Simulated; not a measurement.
**Redistribution: C3H7Br + C4H9I → C3H7I + C4H9Br**

Species: C3H7Br (2-bromopropane) `CC(C)Br`, singlet; C4H9I (tert-butyl iodide) `CC(C)(C)I`, singlet; C3H7I (2-iodopropane) `CC(C)I`, singlet; C4H9Br (2-bromo-2-methylpropane) `CC(C)(C)Br`, singlet. The partners trade Br for I; both sit on C, so the bond types are kept.

Shapes, held fixed at every level: PBE0-D4/def2-TZVP. Programs: an electronic-structure code. The zero-point and thermal change to 298 K, harmonic and unscaled (PBE0-D4/def2-TZVP), is -0.2 kJ/mol.

**The experiment to reproduce.** Tabulated heats of formation (CRC Handbook of Chemistry and Physics): C3H7Br -99.4; C4H9I -72.1; C3H7I -40.3; C4H9Br -132.4 kJ/mol, which give ΔH(298 K) = -1.2 kJ/mol.

```csv
level,kind,ΔH (kJ/mol),computed − measured
SPW92/def2-TZVPP,LDA,-2.1,-0.9
B3LYP-D4/def2-TZVPP,global hybrid,-1.9,-0.7
BHLYP-D4/def2-TZVPP,global hybrid,-2.1,-0.9
wB97M-V/def2-TZVPP,range-separated hybrid,-2.4,-1.2
CCSD(T)/def2-SVP,coupled cluster or CI,-2.3,-1.1
CCSD/def2-SVP,coupled cluster or CI,-2.5,-1.3
CCSD(T)/def2-TZVPP,coupled cluster or CI,-1.9,-0.7
```

All levels lie within 4 kJ/mol, near the uncertainty of the heats themselves, so they can't be ranked here. The heats of C3H7Br, C4H9I, C3H7I, C4H9Br come from older tables and can be uncertain by 10 kJ/mol or more. For atoms past krypton def2 sets carry core potentials with scalar relativity. Relativity is left out for Br. Outer-core shells of Br, I are correlated in most correlated rows, in sets that cover them unevenly.

Run times: 28 timed runs behind this (inputs of 11 to 14 atoms) needed 1 s to 3.6 min of wall time each (median 5.8 s), on 2 to 4 threads of various AMD EPYC and Arm Neoverse processors, plus one NVIDIA H100 GPU for 14 of the runs. The hosts and some GPUs were shared, so the times are rough. The program was a development build.
